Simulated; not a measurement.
# Two structures, one formula

The two ends of one reaction step of C$_{2}$H$_{8}$SSi, singlet (PBE0-D4/def2-TZVP).

A:

Si1  (-0.387, -0.219, 0.937)
S2  (1.308, -1.513, -0.386)
H3  (0.778, -2.737, -0.222)
C4  (0.620, 1.389, 0.625)
C5  (-1.521, -0.145, -0.615)
H6  (2.202, -1.708, 0.599)
H7  (-0.031, 2.212, 0.949)
H8  (1.519, 1.451, 1.245)
H9  (0.890, 1.586, -0.417)
H10  (-2.309, 0.578, -0.370)
H11  (-1.042, 0.202, -1.536)
H12  (-2.028, -1.094, -0.811)
(Å)

B:

| atom | x (Å) | y (Å) | z (Å) |
| --- | --- | --- | --- |
| Si1 | 0.0364 | -0.4530 | 0.2329 |
| S2 | 1.4037 | -1.5646 | -0.9984 |
| H3 | -0.2485 | -1.2329 | 1.4699 |
| C4 | 0.7529 | 1.2022 | 0.7125 |
| C5 | -1.5139 | -0.2751 | -0.7884 |
| H6 | 2.3804 | -1.6093 | -0.0772 |
| H7 | 0.0459 | 1.7577 | 1.3357 |
| H8 | 1.6781 | 1.0809 | 1.2806 |
| H9 | 0.9756 | 1.7986 | -0.1751 |
| H10 | -2.2742 | 0.2765 | -0.2292 |
| H11 | -1.3097 | 0.2706 | -1.7128 |
| H12 | -1.9265 | -1.2514 | -1.0506 |

Program: an electronic-structure code. Basis: def2-TZVPP. Cores are frozen in the correlated methods. B3LYP uses VWN-RPA correlation.

**Question.** Which structure is lower at CCSD(T), and by how much? (An estimate is asked for; the value comes from the calculation.)

**Answer.** The calculation gives: B, by 2.654 eV (electronic energy, against the other). By their contacts, A is C₂H₈SSi ([CH3][Si]([CH3])[SH2]) and B is C₂H₈SSi (C[SiH](C)S).

All methods give the same order:

```tsv
method	E(B) − E(A) (eV)
SPW92	-2.510
PBE-D4	-2.486
BLYP-D4	-2.438
r2SCAN-D4	-2.733
B97M-V	-2.708
PBE0-D4	-2.650
B3LYP-D4	-2.590
r2SCAN0-D4	-2.797
BHLYP-D4	-2.762
CAM-B3LYP-D4	-2.703
wB97X-V	-2.764
wB97M-V	-2.621
B2PLYP	-2.690
PBE-QIDH	-2.795
RPA on PBE	-2.539
HF	-2.944
MP2	-2.771
CCSD	-2.694
CCSD(T)	-2.654
```

No T1 diagnostic of these runs exceeds 0.012.

Labels in which every atom is bracketed show which atoms are joined, not bond orders.

For scale, one of the runs: CCSD(T)/def2-TZVPP, 258 basis functions, launched by `dft run in.yaml --threads 4 --pin off --events-out ev --progress --plain --max-ram 9574MiB`. Time: 35 s of wall clock on 4 CPU threads of an AMD EPYC 9R45; the host was shared. Peak host memory: 5.6 GiB.
